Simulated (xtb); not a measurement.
xtb input (GFN2-xTB):

```bash
xtb mol.xyz --gfn 2 --sp --chrg 0 --uhf 1
```
mol.xyz:
```
2

Zn    -0.00000000    -0.00000000    -0.39802834
F      0.00000000     0.00000000     1.32676115
```

End of the output:

```
         :::::::::::::::::::::::::::::::::::::::::::::::::::::
         ::                     SUMMARY                     ::
         :::::::::::::::::::::::::::::::::::::::::::::::::::::
         :: total energy              -5.284367114188 Eh    ::
         :: gradient norm              0.016746703612 Eh/a0 ::
         :: HOMO-LUMO gap              7.338428382541 eV    ::
         ::.................................................::
         :: SCC energy                -5.286845613992 Eh    ::
         :: -> isotropic ES            0.054267456673 Eh    ::
         :: -> anisotropic ES          0.001675955793 Eh    ::
         :: -> anisotropic XC         -0.000319542930 Eh    ::
         :: -> dispersion             -0.000452240724 Eh    ::
         :: repulsion energy           0.002478499805 Eh    ::
         :: add. restraining           0.000000000000 Eh    ::
         :: total charge               0.000000000000 e     ::
         :::::::::::::::::::::::::::::::::::::::::::::::::::::

           -------------------------------------------------
          |                Property Printout                |
           -------------------------------------------------

    * Orbital Energies and Occupations

         #    Occupation            Energy/Eh            Energy/eV
      -------------------------------------------------------------
         1        2.0000           -0.7821625             -21.2837
         2        2.0000           -0.5027230             -13.6798
         3        2.0000           -0.4778553             -13.0031
         4        2.0000           -0.4778553             -13.0031
         5        1.0000           -0.3951228             -10.7518 (HOMO)
         6                         -0.1254405              -3.4134 (LUMO)
         7                         -0.1254405              -3.4134
         8                          0.2203772               5.9968
      -------------------------------------------------------------
                  HL-Gap            0.2696823 Eh            7.3384 eV
             Fermi-level           -0.3483853 Eh           -9.4800 eV

     #   Z          covCN         q      C6AA      α(0)
     1  30 Zn       0.674     0.318   331.142    43.805
     2   9 F        0.674    -0.318    12.551     4.182

 Mol. C6AA /au·bohr⁶  :        449.902704
 Mol. C8AA /au·bohr⁸  :      29914.797534
 Mol. α(0) /au        :         47.987280

Wiberg/Mayer (AO) data.
largest (>0.10) Wiberg bond orders for each atom

 ---------------------------------------------------------------------------
     #   Z sym  total        # sym  WBO       # sym  WBO       # sym  WBO
 ---------------------------------------------------------------------------
     1  30 Zn   1.060 --     2 F    1.060
     2   9 F    1.060 --     1 Zn   1.060
 ---------------------------------------------------------------------------
Note: The following floating-point exceptions are signalling: IEEE_DENORMAL
normal termination of xtb

Topologies differ in total number of bonds
Writing topology from bond orders to xtbtopo.mol

molecular dipole:
                 x           y           z       tot (Debye)
 q only:        0.000       0.000      -1.037
   full:        0.000       0.000      -0.947       2.408
molecular quadrupole (traceless):
                xx          xy          yy          xz          yz          zz
 q only:        0.910       0.000       0.910       0.000       0.000      -1.821
  q+dip:        1.277       0.000       1.277       0.000      -0.000      -2.553
   full:        2.244       0.000       2.244      -0.000      -0.000      -4.487

           -------------------------------------------------
          | TOTAL ENERGY               -5.284367114188 Eh   |
          | GRADIENT NORM               0.016746703612 Eh/α |
          | HOMO-LUMO GAP               7.338428382541 eV   |
           -------------------------------------------------

------------------------------------------------------------------------
------------------------------------------------------------------------
 total:
 SCF:
```
